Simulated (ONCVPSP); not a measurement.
PBE ONCV dataset for Er (Z = 68), fully relativistic all-electron reference.

* Element: Er
* Generator: ONCVPSP 4.0.1
* Type: optimised norm-conserving Vanderbilt (ONCV)
* Functional: PBE
* Relativity: fully relativistic
* Frozen core: [Kr] 4d10
* Valence charge: 22
* Reference configuration: 4f12 5s2 5p6 6s2
* Partial waves: 5s+6s: rc 1.60 bohr, ncon 4, nbas 8, qcut 6.1 1/bohr, 2 projectors; 5p: rc 1.80 bohr, ncon 3, nbas 7, qcut 8.2 1/bohr, 2 projectors, debl 0.9 Ha; d scattering state at 0.05 Ha: rc 1.30 bohr, ncon 4, nbas 8, qcut 8.4 1/bohr, local; 4f: rc 1.30 bohr, ncon 4, nbas 8, qcut 15.5 1/bohr, 1 projector
* Local potential: the d channel
* Core correction: none

Open shells are filled in proportion to 2j + 1.

In the p channel the program set the typed energies aside and used -0.913, 0.250 Ha (j = l + 1/2; the other j can differ).

Q: Estimate the cutoffs (Ha) at which the residual kinetic energy of the hardest occupied pseudo-wave falls to 1 and 0.1 mHa per electron.

A: 90 Ha and 104 Ha.

Q: What does a ghost test show?

A: No bound ghost flagged; GHOST(+) flagged for s at 277.1 eV.

Q: Which valence shell sets the plane-wave cutoff?

A: 4f: 90 Ha for 1 mHa per electron, against 20 Ha for 5p.

Tests left out (the all-electron energies of this program are off by 10 to 40 meV for near-neutral 4f atoms).

Cost: the ONCVPSP run behind this needed 6.8 s of wall time on one thread (processor not recorded).
